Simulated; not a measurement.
Species: N III. Configuration: [He] 2s2 2p1.

Calculated with a radial shooting solver on a logarithmic mesh with Libxc functionals: scalar-relativistic Kohn-Sham, SCAN, spin-polarised, spherical densities, finite nucleus; open shells are filled with parallel spins first; meta-GGA in the generalised Kohn-Sham scheme; Fermi nuclear charge, rms radius 2.5582 fm.

Energy parts (eV):
| part | energy |
|---|---|
| total | -1440.486 |
| kinetic | 1439.050 |
| electron-nucleus | -3222.088 |
| Hartree | 499.378 |
| exchange-correlation | -156.826 |

Orbitals (lengths in bohr, moments of r in powers of bohr; r(max) is where P^2 peaks):
orbital  occ.  eigenvalue (eV)  r(max)    <r^4>
1s up       1        -429.0072  0.1483  0.01328
1s down     1        -427.9772  0.1482  0.01303
2s up       1         -51.4093  0.9516    4.475
2s down     1         -48.1577  0.9656    4.907
2p up       1         -38.6093  0.8630    5.030

The highest occupied level is 2p up at -38.609 eV. The density falls to 0.001 e/bohr^3 at r = 2.67 bohr. The spin density at the nucleus is 0.0275 e/bohr^3 (1s -0.3789, 2s 0.4065). Summed over all electrons, <r^2> = 4.968 bohr^2, which gives a Langevin (diamagnetic) susceptibility term of -3.93 x 10^-6 cm^3/mol. Spin moment in Bohr magnetons: 1. For comparison, the ionisation energy in NIST's Atomic Spectra Database is 47.445 eV (semi-empirical). In exact Kohn-Sham theory the highest level is minus the ionisation energy, but local and semilocal functionals leave it too shallow, through self-interaction and a potential that decays too fast; potentials with the right tail come closer.

Empty levels of this run are not shown, since the potential may be unsettled where no density lies.

The run behind this needed 0.62 s on one thread (processor not recorded).
